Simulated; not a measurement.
Reactions of CH7FO2Si2 (`O[SiH](O)C[SiH2]F`).

Calculated with an electronic-structure code (gas phase, PBE0-D4/def2-TZVP geometries, no zero-point term in ΔE). CBS: MP2 limit from def2 TZ/QZ plus the TZ coupled-cluster correction, frozen cores. This one scheme is used for every species. DFT in def2-TZVPP. For Ge outer-core shells are correlated without core-valence functions, which leaves a few kJ/mol of doubt a bond. Scalar relativity is left out up to krypton. One conformer a species, not always the lowest.

| reaction | CCSD(T)/CBS(def2) (kJ/mol) |
| --- | --- |
| `O[SiH](O)C[SiH2]F` + CH₃OH → `COC[SiH2]F` + `O[SiH2]O` | ? |
| `O[SiH](O)C[SiH2]F` + `O[SiH](F)F` → `O[SiH](O)O[SiH](F)F` + `C[SiH2]F` | -116 |
| `O[SiH](O)C[SiH2]F` + `[NH2][GeH3]` → `O[SiH](O)[NH][GeH3]` + `C[SiH2]F` | -64 |
| `O[SiH](O)C[SiH2]F` + `C[SiH3]` → `F[SiH2]C[SiH3]` + `C[SiH](O)O` | 11 |
| `O[SiH](O)C[SiH2]F` + `[OH][GeH3]` → `O[SiH](O)[O][GeH3]` + `C[SiH2]F` | -117 |
| `O[SiH](O)C[SiH2]F` + H–F → `O[SiH](O)F` + `C[SiH2]F` | -140 |
| `O[SiH](O)C[SiH2]F` + `C#CO` → `C#CO[SiH2]F` + `C[SiH](O)O` | ? |
| `O[SiH](O)C[SiH2]F` + `CN[SiH3]` → `CN([SiH3])[SiH](O)O` + `C[SiH2]F` | -58 |
| `O[SiH](O)C[SiH2]F` + `OC(O)F` → `OC(F)O[SiH2]F` + `C[SiH](O)O` | ? |
| `O[SiH](O)C[SiH2]F` + H₂S → `F[SiH2]CS` + `O[SiH2]O` | 84 |

(1) Fill in the missing values. (An estimate is asked.)

Largest T1 diagnostic: 0.013, for `C#CO`.

## Answers

(1) The calculation gave: `O[SiH](O)C[SiH2]F` + CH₃OH → `COC[SiH2]F` + `O[SiH2]O`: +133.0 kJ/mol; `O[SiH](O)C[SiH2]F` + `C#CO` → `C#CO[SiH2]F` + `C[SiH](O)O`: -85.0 kJ/mol; `O[SiH](O)C[SiH2]F` + `OC(O)F` → `OC(F)O[SiH2]F` + `C[SiH](O)O`: -89.1 kJ/mol.

Wall times of runs on species here (2 to 15 atoms): PBE0-D4/def2-TZVPP single point (24 runs), 0.15 to 16 s each on 2 to 4 threads, plus one NVIDIA H100 GPU for 4 of the runs; PBE0-D4/def2-TZVP vibrational analysis (17 runs), 1.2 s to 4.3 min each on 2 to 4 threads, plus one NVIDIA H100 GPU for one of the runs. They ran on various AMD EPYC, Arm Neoverse and Intel Xeon processors (where recorded). Some hosts and some GPUs were shared with other jobs. The program was a development build.
